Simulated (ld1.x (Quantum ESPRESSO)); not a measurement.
## Plane-wave convergence, ultrasoft potential for U (Z = 92)

ld1.x (Quantum ESPRESSO) 7.5 input, shortened:

```
&input
   title='U', zed=92., rel=1, dft='PBE', iswitch=3,
   config='[Rn] 5f3 6d1 7s2 7p0'
 /
 &inputp
   pseudotype=3, tm=.true., lloc=-1, rcloc=3.75,
   nlcc=.false.,
   which_augfun='PSQ', rmatch_augfun=1.20
 /
8
6S  1  0   2.00   0.00  1.85  1.95  0.0
7S  2  0   2.00   0.00  1.85  1.95  0.0
6P  2  1   6.00   0.00  2.35  2.70  0.0
7P  3  1   0.00   0.00  2.35  2.70  0.0
6D  3  2   1.00   0.00  2.80  3.90  0.0
6D  3  2   0.00   0.35  2.80  3.90  0.0
5F  4  3   3.00   0.00  1.45  1.90  0.0
5F  4  3   0.00   0.20  1.45  1.90  0.0
 &test
   configts(1)='5f3 6s2 6p6 6d1 7s2 7p0'
 /
```

The pseudo-atom Hamiltonian at the reference potential is diagonalised in spherical Bessel functions j_l(qr) that vanish at 20 bohr, with q² up to the cutoff. All-electron valence levels (Ry): 6s -3.5175, 7s -0.3112, 6p -1.7080, 7p -0.0845, 6d -0.1709, 5f -0.2456.

Task: How do the lowest levels (Ry) of each channel move with the cutoff, and are there ghosts?

Result:

| cutoff (Ry) | s #1 | s #2 | p #1 | p #2 | p #3 | d #1 | d #2 | f #1 | Σ f·Δε (mRy) |
| --- | --- | --- | --- | --- | --- | --- | --- | --- | --- |
| 8 | -3.4819 | -0.3095 | -1.6999 | -0.0724 | 0.0548 | -0.1708 | 0.0483 | 0.0933 | 1140.7 |
| 12 | -3.5152 | -0.3111 | -1.7076 | -0.0801 | 0.0517 | -0.1709 | 0.0483 | 0.0931 | 1023.4 |
| 18 | -3.5174 | -0.3111 | -1.7079 | -0.0843 | 0.0500 | -0.1709 | 0.0483 | 0.0792 | 975.6 |
| 25 | -3.5174 | -0.3111 | -1.7080 | -0.0844 | 0.0500 | -0.1709 | 0.0483 | -0.1834 | 187.2 |
| 35 | -3.5175 | -0.3112 | -1.7080 | -0.0844 | 0.0500 | -0.1709 | 0.0483 | -0.2440 | 5.2 |
| 45 | -3.5175 | -0.3112 | -1.7080 | -0.0844 | 0.0500 | -0.1709 | 0.0483 | -0.2448 | 2.7 |
| 55 | -3.5176 | -0.3112 | -1.7080 | -0.0844 | 0.0500 | -0.1709 | 0.0483 | -0.2454 | 0.9 |
| 70 | -3.5176 | -0.3112 | -1.7080 | -0.0844 | 0.0500 | -0.1709 | 0.0483 | -0.2455 | 0.4 |
| 400 | -3.5176 | -0.3112 | -1.7080 | -0.0844 | 0.0500 | -0.1709 | 0.0483 | -0.2457 | 0.0 |

Result: no extra level below or beside the all-electron valence levels (s, p, d, f tested); 10 mRy is reached at 35 Ry and 1 mRy at 55 Ry.

The run behind this took 2.7 s of wall time on one thread (processor not recorded).
